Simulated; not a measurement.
Values are calculated unless marked as measured or tabulated.
Isoelectronic series with 30 electrons, all held in the configuration [Ar] 3d10 4s2, which need not be the ground one along the series. Level of theory: scalar-relativistic Kohn-Sham, PBE, spin-polarised, spherical densities, point nucleus (a radial shooting solver on a logarithmic mesh with Libxc functionals). Total energies (hartree) and orbital eigenvalues (hartree):

| ion | E (hartree) | 4s | 3d | 3p |
|---|---|---|---|---|
| Zn | -1796.01877 | -0.21972 | -0.37265 | -3.06499 |
| Sr8+ | -3161.08548 | -5.53578 | -9.40086 | -14.11790 |
| Pd16+ | -4950.45445 | -15.39638 | -26.17121 | -33.12024 |
| Xe24+ | -7179.21167 | -29.67561 | -50.23691 | -59.71528 |
| Sm32+ | -9868.9462 | -48.51908 | -81.54796 | -94.00516 |
| Yb40+ | -13048.2611 | -72.17743 | -120.1246 | -136.1952 |
| Pt48+ | -16754.8910 | -101.0067 | -166.0175 | -186.5570 |
| Rn56+ | -21039.3765 | -135.5000 | -219.2960 | -245.4231 |
| Pu64+ | -25971.4856 | -176.3504 | -280.0431 | -313.1871 |
| No72+ | -31652.2673 | -224.5691 | -348.3498 | -390.3072 |
| Ds80+ | -38239.3419 | -281.7304 | -424.3068 | -477.3055 |
| Og88+ | -46009.6174 | -350.5627 | -507.9857 | -574.7546 |

Time and hardware: 12 timed runs behind this needed 0.14 to 0.18 s of wall time each (median 0.15 s), on one thread (processor not recorded).
